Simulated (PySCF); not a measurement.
# Where the electron goes

Compound: In(H2O)Me3, C3H11InO.
Geometry (PBE0-D3(BJ)/def2-SVP, Å), atoms numbered from 1 in this order:
```
atom  x, y, z in Å
In1   -0.0922    0.0707   -0.3376
O2     0.1891    0.1307    2.0982
H3     1.1369    0.1272    2.2814
H4    -0.1359   -0.7151    2.4317
C5     2.0703    0.1747   -0.6407
H6     2.3012    0.1719   -1.7181
H7     2.5906   -0.6880   -0.1948
H8     2.4942    1.1009   -0.2208
C9    -1.3243    1.8335   -0.6466
H10   -1.5368    1.9634   -1.7198
H11   -0.8120    2.7410   -0.2932
H12   -2.2863    1.7443   -0.1202
C13   -1.0239   -1.9046   -0.2197
H14   -1.8523   -1.9167    0.5075
H15   -0.2999   -2.6877    0.0552
H16   -1.4531   -2.1801   -1.1964
```

Computed, not measured: TDDFT PBE0/def2-SVPD, vertical, gas phase, core orbitals frozen in the response, def2 core potentials past Kr (PySCF 2.14.0, density-fitted response routines). Spin–orbit coupling is left out.

Kohn–Sham orbitals with the atoms that hold most of them (Löwdin shares over 4%, at most four atoms; ? is withheld):

```tsv
orbital	ε (eV)	atoms
LUMO+2	1.10	O2 21%, In1 16%, C13 9%, C5 9%
LUMO+1	0.15	In1 53%, C9 6%, C5 6%, C13 6%
LUMO	?	?
HOMO	-6.69	?
HOMO-1	-6.74	C5 29%, C13 27%, In1 19%, H8 5%
HOMO-2	-9.43	O2 24%, In1 18%, C9 13%, C5 12%
HOMO-3	-10.29	C9 41%, H10 21%, H11 10%, H12 6%
```

Problem. Give the leading atoms of the LUMO.

Solution. In1 (bonded to 3 C and O) 36%; O2 (bonded to In and 2 H) 23%; H3 (bonded to O) 11%; H4 (bonded to O) 11%. By element: indium 36%, oxygen 23%, hydrogen 22% or more.

Problem. Give the leading atoms of the HOMO.

Solution. C9 (bonded to In and 3 H) 36%; In1 (bonded to 3 C and O) 19%; C13 (bonded to In and 3 H) 12%; C5 (bonded to In and 3 H) 10%. By element: carbon 58%, indium 19%.

Problem. What is the LUMO energy, and the HOMO–LUMO gap?

Solution. ε(LUMO) = -0.64 eV; the gap is 6.06 eV (0.2226 hartree).

Problem. How does S1 compare with the orbital gap of 6.06 eV?

Solution. S1 is at 5.10 eV (f = 0.016), 0.96 eV below the gap, made of HOMO-1→LUMO (95%). Its leading pair isn't HOMO and LUMO; the energies of that pair differ by 6.10 eV. 

Problem. One configuration dominates each of S1, S2, S3 and S4. Which, and how do the shares of the two leading atoms of either orbital change from the occupied to the empty one?

Solution. 
- S1 (5.10 eV, f 0.016), HOMO-1→LUMO (95%): C5 29% → at most 11%, C13 27% → at most 11%, In1 19% → 36%, O2 at most 5% → 23%
- S2 (5.12 eV, f 0.014), HOMO→LUMO (95%): C9 36% → at most 11%, In1 19% → 36%, O2 at most 10% → 23%
- S3 (5.72 eV, f 0.064), HOMO→LUMO+1 (95%): C9 36% → 6%, In1 19% → 53%
- S4 (5.76 eV, f 0.070), HOMO-1→LUMO+1 (95%): C5 29% → 6%, C13 27% → 6%, In1 19% → 53%, C9 at most 5% → 6%

Orbitals of the list HOMO-3 to LUMO+2 that lie within 0.01 eV of each other are written together with a slash and their weights summed (≥ marks a lower bound); for degenerate orbitals outside that list single weights are arbitrary.

The TDDFT PBE0/def2-SVPD run behind this (16 atoms in its input) took 89 s on one thread of Arm Neoverse V2, with a peak memory of 0.99 GiB. The host was shared, so the time is rough.
